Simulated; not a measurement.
Values are calculated unless marked as measured or tabulated.
Species: He II. Configuration: 2p1 (not the ground configuration).

Code: a radial shooting solver on a logarithmic mesh with Libxc functionals. Model: Dirac Kohn-Sham, PBE, spin-unpolarised, spherical densities, point nucleus; open shells fill j = l - 1/2 first.

Energy parts (eV):
part                   energy
total                 -13.070
kinetic                12.789
electron-nucleus      -26.382
Hartree                 4.789
exchange-correlation   -4.266

Orbitals (lengths in bohr, moments of r in powers of bohr):
| orbital | occ. | eigenvalue (eV) | <r> |
|---|---|---|---|
| 1s1/2 | 0 | -47.7038 | 0.7749 |
| 2p1/2 | 1 | -9.4993 | 2.583 |
| 2p3/2 | 0 | -9.4986 | 2.583 |

The highest occupied level is 2p1/2 at -9.499 eV. The configuration is held as typed, so some empty levels lie below it. The density falls to 0.001 e/bohr^3 at r = 3.65 bohr. Summed over all electrons, <r^2> = 8.033 bohr^2, which gives a Langevin (diamagnetic) susceptibility term of -6.36 x 10^-6 cm^3/mol.

Time and hardware: the run behind this needed 0.03 s of wall time on one thread of AMD EPYC 7R43. The host was shared with other jobs, which can slow a run.
